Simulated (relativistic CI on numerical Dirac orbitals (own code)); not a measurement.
## Line list: Electric-dipole lines, Bh⁴³⁺

These numbers are calculated, not measured: Dirac-Coulomb-Breit CI, orbitals from a KLI potential per configuration, model QED, unscaled Slater integrals (own radial code, finite nucleus).

Configuration list (outside the closed core [Kr] 4d10): 4f14 5s2 5p2, 4f14 5s 5p3, 4f14 5s2 5p 5d, 4f14 5p4, 4f14 5s2 5d2, 4f14 5s2 5p 5f, 4f14 5s 5p2 5d, 4f14 5s2 5p 5g, 4f14 5s2 5f2, 4f14 5s 5p2 5f, 4f14 5p2 5d2, 4f12 5s2 5p4, 4f14 5s2 5d 5f, 4f14 5s 5p2 5g, 4f14 5p3 5d, 4f14 5s 5p 5d2, 4f13 5s2 5p3, 4f14 5s2 5p 6s, 4f14 5s2 5g2, 4f13 5s 5p4, 4f14 5s2 5d 6s, 4f14 5p2 5f2, 4f14 5s2 5d 5g, 4f14 5s2 5p 6p, 4f14 5p3 5f, 4f14 5s 5p 5d 5f, 4f14 5s2 5f 6s, 4f14 5p3 6s, 4f13 5s 5p3 5d, 4f14 5s 5p 5d 6s, 4f13 5s2 5p 5d2, 4f14 5s 5p2 6s, 4f14 5p2 5g2, 4f14 5s2 5p 6d, 4f13 5s2 5p2 5d, 4f14 5s2 5f 5g. Levels of other configurations are missing.

| λ vac (Å) | Lower | Upper | A (s⁻¹) | gf | Branching (%) |
| --- | --- | --- | --- | --- | --- |
| 33.762 | 4f13 5s2 5p3 3G_5 [34] | 4f13 5s2 5p2 5d 3G°_5 [341] | 6.59e+12 | 1.24e+01 | 98.6 |
| 33.860 | 4f14 5s2 5p 5d 3F°_2 [6] | 4f14 5s2 5d2 3F_2 [82] | 4.26e+12 | 3.66e+00 | 44.1 |
| 33.994 | 4f13 5s2 5p3 3G_5 [34] | 4f13 5s2 5p2 5d 3H°_6 [335] | 5.33e+12 | 1.20e+01 | 99.8 |
| 34.262 | 4f14 5s 5p2 5d 3D_2 [13] | 4f14 5s 5p 5d2 3D°_2 [148] | 7.35e+12 | 6.47e+00 | 89.6 |
| 34.332 | 4f14 5s2 5p2 3P_0 [1] | 4f14 5s2 5p 5d 3D°_1 [7] | 6.36e+12 | 3.37e+00 | 99.4 |
| 34.374 | 4f14 5s 5p3 3D°_1 [5] | 4f14 5s 5p2 5d 3F_2 [58] | 4.20e+12 | 3.72e+00 | 51.2 |
| 34.564 | 4f14 5s 5p3 3P°_2 [4] | 4f14 5s 5p2 5d 3D_2 [52] | 4.57e+12 | 4.09e+00 | 91.8 |
| 34.595 | 4f14 5s 5p2 5d 3D_3 [15] | 4f14 5s 5p 5d2 3F°_4 [183] | 4.94e+12 | 7.98e+00 | 91.3 |
| 34.686 | 4f14 5s2 5p2 1D_2 [3] | 4f14 5s2 5p 5d 3F°_3 [24] | 4.13e+12 | 5.22e+00 | 100.0 |
| 34.704 | 4f14 5s 5p3 3P°_2 [4] | 4f14 5s 5p2 5d 3D_3 [50] | 3.85e+12 | 4.86e+00 | 86.7 |
| 34.706 | 4f14 5s 5p2 5d 3D_3 [15] | 4f14 5s 5p 5d2 5D°_3 [182] | 4.91e+12 | 6.21e+00 | 88.3 |
| 34.707 | 4f14 5s2 5p 5d 3F°_3 [9] | 4f14 5s2 5d2 1G_4 [87] | 4.39e+12 | 7.14e+00 | 91.1 |
| 34.868 | 4f14 5s2 5p2 1D_2 [3] | 4f14 5s2 5p 5d 3D°_2 [22] | 3.04e+12 | 2.77e+00 | 56.3 |
| 35.255 | 4f14 5s2 5p 5d 3D°_1 [7] | 4f14 5s2 5d2 3F_2 [82] | 5.32e+12 | 4.95e+00 | 55.0 |
| 40.224 | 4f14 5s2 5p 5d 3F°_2 [6] | 4f14 5s 5p2 5d 3G_3 [54] | 2.92e+12 | 4.97e+00 | 77.8 |
| 40.449 | 4f14 5s2 5p2 1D_2 [3] | 4f14 5s 5p3 1D°_2 [20] | 3.14e+12 | 3.85e+00 | 97.3 |
| 40.548 | 4f14 5s2 5p 5d 3D°_1 [7] | 4f14 5s 5p2 5d 3F_2 [58] | 3.41e+12 | 4.20e+00 | 41.6 |
| 41.270 | 4f14 5s2 5p 5d 3P°_2 [8] | 4f14 5s 5p2 5d 3D_3 [71] | 2.55e+12 | 4.56e+00 | 77.9 |
| 61.637 | 4f14 5s2 5p2 3P_2 [10] | 4f14 5s2 5p 5d 3D°_3 [32] | 1.62e+12 | 6.45e+00 | 98.5 |
| 64.310 | 4f14 5s2 5p2 1D_2 [3] | 4f14 5s2 5p 5d 3F°_3 [9] | 6.74e+11 | 2.93e+00 | 100.0 |

Terms are leading LS components. Brackets give the number of a level in order of energy, since labels repeat. The list gives strong lines, with weight on those to low levels, without lines whose two gauges differ by over a factor of 2.5, among the lowest 400 of 3099 levels, so that lines to higher ones, which can be the strongest, are missing. Levels whose partners in the same complex of configurations lie outside the list can be far off, and so can their lines. Rates are taken at the computed energies, electric ones in the length gauge.

At this charge energies of transitions that change n are usually good to better than 1 %, and those within a shell (Δn = 0) to a few per cent.

Problem. From the table, what is the radiative lifetime of 4f14 5s2 5d2 3F_2?

Solution. The listed rates from this level add up to about 9.57e+12 s⁻¹, 99 % of its decay; with all channels τ = 1.04e-13 s.

LS names give the leading component of a level, which can be under half, so a name can repeat, a term be missing and a line seem to break the LS rules.

Timing: the run behind this took 3.2 s (wall time) on one thread (processor not recorded).
